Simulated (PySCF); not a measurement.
C$_{4}$H$_{3}$S, doublet, at a GFN2-xTB geometry. Base run: DF-BLYP/aug-cc-pVDZ in PySCF.

PySCF was given this input:
```python
from pyscf import gto, scf, dft
import numpy

mol = gto.Mole()
mol.atom = '''
    C     0.410476   -1.393289   -0.183449
    C     1.232479   -0.354768   -0.157074
    S     0.281505    1.109746    0.086584
    C    -1.176183    0.184648    0.134071
    C    -0.960172   -1.148824   -0.024200
    H     2.293796   -0.276385   -0.252856
    H    -2.109661    0.692994    0.277684
    H    -1.727815   -1.899157   -0.026256
'''
mol.basis = 'aug-cc-pvdz'
mol.charge = 0
mol.spin = 1
mol.verbose = 4
mol.build()
print('smallest overlap eigenvalue', numpy.linalg.eigvalsh(mol.intor('int1e_ovlp'))[0])

mf = dft.UKS(mol)
mf.xc = 'blyp'
mf = mf.density_fit(auxbasis='def2-universal-jkfit')
mf.kernel()
mf.analyze()
```

Each row names what was changed in the base input. The remove_linear_dep_ rows call `scf.addons.remove_linear_dep_(mf, threshold=t, lindep=t)`, so `lindep`, which decides whether the removal is switched on, takes the same value as the threshold.

```tsv
change	ΔE vs base (µEh)	basis functions	orbitals kept	dipole (D)	SCF cycles	outcome
base	0.0	146	146	0.57	13	converged
remove_linear_dep_ threshold = 1e-3	-	146	-	-	50	not converged
remove_linear_dep_ threshold = 1e-6	0.0	146	146	0.57	13	converged
remove_linear_dep_ threshold = 1e-2	-	146	-	-	50	not converged
remove_linear_dep_ threshold = 1e-8	0.0	146	146	0.57	13	converged
remove_linear_dep_ threshold = 1e-4	-	146	-	-	50	not converged
remove_linear_dep_ threshold = 1e-5	0.0	146	146	0.57	13	converged
cart = on	-5191	156	156	0.57	13	converged
```

Open shells are given as the SCF converged; they aren't shown to be the lowest states, and a large step between rows can be another state.
